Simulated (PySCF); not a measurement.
## [Ta(NCO)4]+: one run

[Ta(NCO)4]+ (singlet). PySCF 2.14.0, RKS PBE0, Ta def2-SVP with ECP60, N def2-SVP, C def2-SVP, O def2-SVP; non-relativistic Hamiltonian with scalar-relativistic core potentials where named; density fitting; no spin-orbit coupling. Purpose: singlet excitations, Tamm-Dancoff PBE0.

```python
mol = gto.M(atom='''
Ta     0.00000    -0.00000     0.00000
N      1.11461     1.11461     1.11461
C      1.82876     1.82876     1.82876
O      2.50123     2.50123     2.50123
N     -1.11461    -1.11461     1.11461
C     -1.82876    -1.82876     1.82876
O     -2.50123    -2.50123     2.50123
N      1.11461    -1.11461    -1.11461
C      1.82876    -1.82876    -1.82876
O      2.50123    -2.50123    -2.50123
N     -1.11461     1.11461    -1.11461
C     -1.82876     1.82876    -1.82876
O     -2.50123     2.50123    -2.50123''',
    basis={'Ta': 'def2-SVP', 'N': 'def2-SVP', 'C': 'def2-SVP', 'O': 'def2-SVP'},
    ecp={'Ta': 'def2-SVP'},
    charge=1, spin=0)
mf = dft.RKS(mol, xc='PBE0')
mf.grids.atom_grid = (50, 194)
mf = mf.density_fit()  # fitting sets: Ta def2-universal-JKFIT, N def2-universal-JKFIT, C def2-universal-JKFIT, O def2-universal-JKFIT
mf.conv_tol = 1e-08; mf.max_cycle = 55
mf.kernel(dm0)  # dm0: converged density of the relaxed state
td = mf.TDA(); td.nstates = 8; td.kernel()
```

Run from Python with OMP_NUM_THREADS=4; the lines above give its settings. Where DIIS fails, smearing, a level shift and second-order steps follow.
It took 2.1 min on 4 threads of Arm Neoverse V2 (shared host), from an already converged density.

Q: Where do the frontier levels lie, over both spins?

A: HOMO -13.55 eV, LUMO -7.75 eV. 

Q: What are the Mulliken charges and spins?

A: 
```csv
atom,charge (e),spin (e)
Ta1,1.540,0.000
N2,-0.414,0.000
C3,0.297,0.000
O4,-0.018,0.000
N5,-0.414,0.000
C6,0.297,0.000
O7,-0.018,0.000
N8,-0.414,0.000
C9,0.297,0.000
O10,-0.018,0.000
N11,-0.414,0.000
C12,0.297,0.000
O13,-0.018,0.000
```

Q: Which singlet excitations follow (Tamm-Dancoff, 8 states)?

A: 
| state | eV | oscillator strength |
| --- | --- | --- |
| 1 | 4.43 | 0.0000 |
| 2 | 4.43 | 0.0000 |
| 3 | 4.43 | 0.0000 |
| 4 | 4.72 | 0.0350 |
| 5 | 4.72 | 0.0350 |
| 6 | 4.72 | 0.0350 |
| 7 | 5.01 | 0.0000 |
| 8 | 5.01 | 0.0000 |
Functionals without range separation put charge-transfer states too low; the basis has no diffuse functions.

The geometry was relaxed with BP86 (Ta def2-SVP with ECP60, N def2-SVP, C def2-SVP, O def2-SVP).
